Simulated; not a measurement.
# One elementary step

Start structure (C₂H₈SSi, singlet), relaxed at PBE0-D4/def2-TZVP:

```json
{"atom": "Si1", "x (Å)": "-0.7032", "y (Å)": "1.0095", "z (Å)": "0.5168"}
{"atom": "C2", "x (Å)": "0.8638", "y (Å)": "0.1138", "z (Å)": "0.0220"}
{"atom": "C3", "x (Å)": "0.6848", "y (Å)": "-0.8567", "z (Å)": "-1.1400"}
{"atom": "S4", "x (Å)": "-2.2764", "y (Å)": "-0.3319", "z (Å)": "1.0863"}
{"atom": "H5", "x (Å)": "-1.6377", "y (Å)": "-0.7934", "z (Å)": "2.1750"}
{"atom": "H6", "x (Å)": "-0.4174", "y (Å)": "1.9619", "z (Å)": "1.6235"}
{"atom": "H7", "x (Å)": "-1.2790", "y (Å)": "1.7490", "z (Å)": "-0.6371"}
{"atom": "H8", "x (Å)": "1.6089", "y (Å)": "0.8810", "z (Å)": "-0.2218"}
{"atom": "H9", "x (Å)": "1.2492", "y (Å)": "-0.4079", "z (Å)": "0.9054"}
{"atom": "H10", "x (Å)": "-0.0563", "y (Å)": "-1.6233", "z (Å)": "-0.9029"}
{"atom": "H11", "x (Å)": "0.3416", "y (Å)": "-0.3397", "z (Å)": "-2.0399"}
{"atom": "H12", "x (Å)": "1.6216", "y (Å)": "-1.3620", "z (Å)": "-1.3873"}
```

The step: C₂H₈SSi (CC[SiH2]S) → SiH₂S ([SiH2][S]) + C₂H₆ (CC); bonds formed: C2–H5; bonds broken: Si1–C2, S4–H5. Computed with an electronic-structure code (basis: def2-TZVPP and def2-QZVPP); correlated methods freeze the cores. Extrapolation: Hartree–Fock as exp(−7.88 √X), correlation as X^−2.97. Energies below are by CCSD(T) at an estimated basis limit (MP2 extrapolated from triple and quadruple zeta, plus CCSD(T) − MP2 in triple zeta).

**Question.** What are the electronic barrier and the energy of the step, from the start structure to the end structure? (Judge from chemistry; the value comes from the calculation.)

**Answer.** By the calculation: Barrier 2.383 eV; step energy 1.059 eV (uphill); reverse barrier, their difference, 1.324 eV. Barrier and step energy count from the start structure, the reverse barrier from the end structure.

The saddle point: One imaginary mode of 1307i cm⁻¹.
```tsv
pair	start (Å)	saddle (Å)	end (Å)
C2–H5	3.42	1.38	1.09
Si1–C2	1.87	2.09	3.18
S4–H5	1.34	1.82	3.64
```

Zero-point energy (harmonic, PBE0-D4): ZPE is 2.506 eV at the start and 2.441 eV at the saddle, so the barrier goes from 2.383 to 2.318 eV.

First-order rate constant out of the start structure at 698 K by transition-state theory, with harmonic vibrational free energies alone and no tunnelling: ΔA‡ = 2.380 eV, so k = (kB T/h) exp(−ΔA‡/kB T) ≈ 10^-4 s⁻¹ (an order of magnitude at best: rotation, the number of equivalent paths and anharmonicity are left out).

T1 diagnostic: at most 0.016.

Labels in which every atom is bracketed show which atoms are joined, not bond orders.

For scale, one of the runs: CCSD(T)/def2-TZVPP, 258 basis functions, launched by `dft run in.yaml --threads 4 --pin off --events-out ev --progress --plain --max-ram 9574MiB`. Hardware: 4 CPU threads of an Arm Neoverse V2, shared host. Wall time 100 s; peak host memory 5.6 GiB.
